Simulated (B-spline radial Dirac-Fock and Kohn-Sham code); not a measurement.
Scattering functions of Hs⁴⁺

System: the Hs⁴⁺ ion, [Rn] 5f14 6d4 (predicted ground configuration).

Input of the calculation (task.json; shells as n, l, electrons):

```json
{"items": [{
  "Z": 108,
  "q": 4,
  "cfg": [[1, 0, 2], [2, 0, 2], [2, 1, 6], [3, 0, 2], [3, 1, 6], [3, 2, 10], [4, 0, 2], [4, 1, 6], [4, 2, 10], [4, 3, 14], [5, 0, 2], [5, 1, 6], [5, 2, 10], [5, 3, 14], [6, 0, 2], [6, 1, 6], [6, 2, 4]],
  "A": 269,
  "rrms": 5.9666,
  "do": ["scatter"],
  "s": [0.0, 0.07, 0.09, 0.11, 0.13, 0.16, 0.2, 0.24, 0.3, 0.36, 0.45, 0.55, 0.67, 0.82, 1.01, 1.24, 1.52, 1.87, 2.29, 2.8, 3.44, 4.22, 5.17],
  "pz": [0, 0.1, 0.2, 0.3, 0.4, 0.5, 0.6, 0.8, 1.0, 1.2, 1.4, 1.6, 1.8, 2.0, 2.5, 3.0, 4.0, 5.0, 7.0, 10.0, 15.0, 20.0, 30.0, 40.0, 60.0, 100.0],
  "hv_scatter": [5000, 8047.8, 17479.3, 20000, 30000, 50000, 200000, 500000]
}]}
```

Run with: `python xray_run.py task.json out`

Calculated with a radial finite-basis atomic code, using Dirac-Fock densities. f₀ is the Fourier transform of the spherical electron density, S the Waller-Hartree incoherent function, and s = sin θ/λ. The electron scattering factor follows from the Mott-Bethe formula f_e = 0.023934 Å⁻¹·(Z − f₀)/s².

| s (Å⁻¹) | f₀ | S | f_e (Å) |
| --- | --- | --- | --- |
| 0 | 104.000 | 0.000 | – |
| 0.07 | 102.320 | 1.679 | 27.743 |
| 0.09 | 101.272 | 2.661 | 19.879 |
| 0.11 | 100.014 | 3.779 | 15.797 |
| 0.13 | 98.573 | 4.987 | 13.351 |
| 0.16 | 96.136 | 6.877 | 11.092 |
| 0.2 | 92.532 | 9.400 | 9.256 |
| 0.24 | 88.715 | 11.825 | 8.013 |
| 0.3 | 82.949 | 15.242 | 6.662 |
| 0.36 | 77.439 | 18.445 | 5.644 |
| 0.45 | 69.984 | 22.947 | 4.493 |
| 0.55 | 62.929 | 27.539 | 3.566 |
| 0.67 | 55.972 | 32.487 | 2.774 |
| 0.82 | 49.094 | 38.018 | 2.097 |
| 1.01 | 42.479 | 44.214 | 1.537 |
| 1.24 | 36.526 | 50.703 | 1.113 |
| 1.52 | 30.959 | 57.397 | 0.798 |
| 1.87 | 25.301 | 63.730 | 0.566 |
| 2.29 | 19.997 | 69.188 | 0.402 |
| 2.8 | 15.836 | 74.527 | 0.281 |
| 3.44 | 13.061 | 80.157 | 0.192 |
| 4.22 | 10.868 | 85.316 | 0.131 |
| 5.17 | 8.494 | 89.505 | 0.089 |

f₀ starts at the number of electrons, 104, and has fallen to half at s ≈ 0.76 Å⁻¹. The sum of ⟨r²⟩ over the electrons is 47.84 bohr². For an ion f_e diverges as s goes to zero, because of the net charge.
